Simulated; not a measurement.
The numbers below are computed, except where a source is named.
Species: neutral rhenium. Configuration: [Kr] 4d10 4f14 5s2 5p4 5d5 6s2 6d2 (not the ground configuration).

Code: a radial shooting solver on a logarithmic mesh with Libxc functionals. Model: scalar-relativistic Kohn-Sham, PBE, spin-polarised, spherical densities, finite nucleus; open shells are filled with parallel spins first (spin-orbit coupling, left out, can overturn this in heavy ions); Fermi nuclear charge, rms radius 5.3698 fm.

Energy parts (hartree):
total: -16685.7245
kinetic: 18432.0095
electron-nucleus: -41249.4443
Hartree: 6461.5447
exchange-correlation: -329.8343

Orbitals (lengths in bohr, moments of r in powers of bohr):
orbital,occ.,eigenvalue (hartree),<r>
1s up,1,-2633.360,0.01804
1s down,1,-2633.352,0.01804
2s up,1,-457.2040,0.07622
2s down,1,-457.1874,0.07622
2p up,3,-399.1926,0.06834
2p down,3,-399.1758,0.06834
3s up,1,-106.3952,0.1974
3s down,1,-106.3867,0.1974
3p up,3,-89.28096,0.1979
3p down,3,-89.27102,0.1979
3d up,5,-69.85237,0.1792
3d down,5,-69.83836,0.1792
4s up,1,-22.77382,0.4406
4s down,1,-22.75276,0.4406
4p up,3,-17.15865,0.4686
4p down,3,-17.13771,0.4685
4d up,5,-10.10596,0.5002
4d down,5,-10.08021,0.4993
4f up,7,-2.27730,0.5793
4f down,7,-2.23059,0.5712
5s up,1,-3.85456,1.026
5s down,1,-3.67363,1.018
5p up,3,-2.42178,1.179
5p down,1,-2.21543,1.175
5d up,5,-0.76122,1.604
5d down,0,-0.56734,1.685
6s up,1,-0.55291,2.537
6s down,1,-0.46505,2.673
6p up,0,-0.27182,3.305
6p down,0,-0.21873,3.486
6d up,2,-0.04996,6.544
7s up,0,-0.09608,6.527

The highest occupied level is 6d up at -1.360 eV. The configuration is held as typed, so some empty levels lie below it. The density falls to 0.001 e/bohr^3 at r = 5.56 bohr. Summed over all electrons, <r^2> = 148.1 bohr^2, which gives a Langevin (diamagnetic) susceptibility term of -117 x 10^-6 cm^3/mol. The spin density at the nucleus is -7.98 e/bohr^3 (1s -3.12, 2s -1.68, 3s 1.58, 4s 3.69, 5s -33.56, 6s 25.10). Spin moment in Bohr magnetons: 9.

Time and hardware: the calculation behind this took 0.41 s of wall time on one thread (processor not recorded).
